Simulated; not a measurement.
ClTl, triplet, at a GFN2-xTB geometry (such geometries of metal compounds can be far from the true shape) (a higher spin typed on purpose: for a closed-shell molecule this is an excited state) (core potentials on Tl).

The program was given this input:
Input:
```yaml
crystal:
  periodic: [false, false, false]
  atoms:
    - {symbol: Tl, position_ang: [-0.00000000, -0.00000000, -0.52953298]}
    - {symbol: Cl, position_ang: [0.00000000, 0.00000000, 2.52306893]}
basis:
  gaussian:
    orbitals: def2-QZVP.json
hamiltonian:
  xc: b3lyp
magnetization: {spin_polarized: true, initial_magnetization: 2}
```
The basis file holds def2-QZVP in the JSON format of the Basis Set Exchange.

### Question
Estimate the number of basis functions that B3LYP/def2-QZVP run with an electronic-structure code returns for this input.

### Answer
152

### Question
What total energy does B3LYP/def2-QZVP give?

### Answer
-632.7522 Eh

### Question
What <S^2> does B3LYP/def2-QZVP give?

### Answer
2.006
